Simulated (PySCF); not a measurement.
Several orderings of computed values.

Species are written as SMILES; each is one conformer at its optimised geometry, gas phase, non-relativistic unless stated. Electronic properties by PySCF.

The conformers computed, where there is a choice (atom-mapped SMILES and torsion angles):
- `[CH3:1][CH2:2][CH2:3][O:4][CH:5]([CH3:6])[CH3:7]`: C1–C2–C3–O4 -179°, C2–C3–O4–C5 168°, C3–O4–C5–C6 73°
- `[CH3:1][O:2][CH2:3][C:4]([CH3:5])([CH3:6])[CH3:7]`: C1–O2–C3–C4 180°, O2–C3–C4–C5 -60°
- `[CH3:1][n+:2]1[cH:3][nH:4][cH:5][c:6]1[CH2:7][F:8]`: C5–C6–C7–F8 124°
- `[CH3:1][NH:2][CH:3]([CH3:4])[CH3:5]`: C1–N2–C3–C4 74°
- `[CH3:1][CH2:2][O:3]/[CH:4]=[CH:5]/[O:6][CH:7]([F:8])[F:9]`: C1–C2–O3–C4 -179°, C2–O3–C4–C5 -2°, C4–C5–O6–C7 21°, C5–O6–C7–F8 164°
- `[CH3:1][O:2][C:3]1=[CH:4][C@@H:5]([O:6][CH3:7])[CH:8]=[CH:9][O:10]1`: C1–O2–C3–C4 174°, C4–C5–O6–C7 -71°
- `[CH3:1][C:2]([CH3:3])([CH3:4])[Si@@H:5]([SiH3:6])[SiH2:7][PH2:8]`: C1–C2–Si5–Si6 -74°, C2–Si5–Si7–P8 35°, H–P8–Si7–Si5 70°, H–P8–Si7–Si5 163°
- `[CH3:1][C:2](=[O:3])[O:4][C:5](=[O:6])[CH2:7][CH:8]1[CH2:9][CH2:10]1`: C1–C2–O4–C5 165°, C2–O4–C5–O6 -18°, O4–C5–C7–C8 -76°, C5–C7–C8–C9 -77°
- `[CH3:1][CH2:2][CH2:3][CH2:4][NH2:5]`: C1–C2–C3–C4 177°, C2–C3–C4–N5 66°, H–N5–C4–C3 -63°, H–N5–C4–C3 56°
- `[CH3:1][SiH2:2][CH2:3][S:4][C@H:5]([SiH3:6])[CH2:7][SiH3:8]`: C1–Si2–C3–S4 64°, Si2–C3–S4–C5 -170°, C3–S4–C5–Si6 -99°, S4–C5–C7–Si8 -49°
- `[CH2:1]=[C:2]([Cl:3])[C:4](=[CH2:5])[C:6]([F:7])([F:8])[C:9]([F:10])([F:11])[F:12]`: C1–C2–C4–C5 -155°, C2–C4–C6–F7 -54°, C4–C6–C9–F10 -69°

The conformers of `COC(=O)O[C@@H]([SiH3])CC=O` and `CC(=O)O[SiH]1OCCCO1` aren't listed.

Question: Rank by HOMO energy, highest first (PBE0/pcSseg-1 at GFN2-xTB geometries).
A. `C[n+]1c[nH]cc1CF`
B. `COC(=O)O[C@H](CC=O)[SiH3]`
C. `CNC(C)C`
D. `COCC(C)(C)C`
E. `CCCOC(C)C`

Answer: C (-6.32 eV), E (-7.21 eV), D (-7.33 eV), B (-7.94 eV), A (-12.49 eV).

Q: By how much do the two ends of that ranking differ?

A: By 6.17 eV, between `CNC(C)C` and `C[n+]1c[nH]cc1CF`.

Question: Rank by dipole moment, lowest first (PBE0/pcSseg-1 at GFN2-xTB geometries).
A. `CC(C)(C)[Si@@H]([SiH3])[SiH2]P`
B. `CCO/C=C/OC(F)F`
C. `COC1=C[C@@H](OC)C=CO1`
D. `CNC(C)C`
E. `COCC(C)(C)C`
F. `CC(=O)OC(=O)CC1CC1`

Answer: A (0.62 D), D (0.99 D), E (1.17 D), C (1.48 D), B (3.54 D), F (4.21 D).

Question: Rank by smallest rotational constant, lowest first (GFN2-xTB).
A. `C[SiH2]CS[C@H]([SiH3])C[SiH3]`
B. `O(C)CC(C)(C)C`
C. `CNC(C)C`
D. `CCCCN`
E. `CCCOC(C)C`

Answer: A (0.419 GHz), E (0.994 GHz), B (1.526 GHz), D (2.158 GHz), C (2.734 GHz).

Q: By how much do the two ends of that ranking differ?

A: By 2.315 GHz, between `CNC(C)C` and `C[SiH2]CS[C@H]([SiH3])C[SiH3]`.

Question: Rank by HOMO–LUMO gap, lowest first (PBE0/pcSseg-1 at GFN2-xTB geometries).
A. `CC(=O)O[SiH]1OCCCO1`
B. `C[n+]1c[nH]cc1CF`
C. `ClC(C(=C)C(F)(C(F)(F)F)F)=C`
D. `CC(=O)OC(=O)CC1CC1`
E. `COC1=C[C@@H](OC)C=CO1`

Answer: C (5.77 eV), E (6.56 eV), D (6.91 eV), B (7.11 eV), A (8.09 eV).

Time and hardware: 13 timed runs behind this (PBE0/pcSseg-1 NMR shielding; inputs of 16 to 25 atoms) needed 11 s to 2.1 min of wall time each (median 49 s), on one thread of various Arm Neoverse and Intel Xeon processors (where recorded). Some hosts were shared with other jobs, which can slow a run.
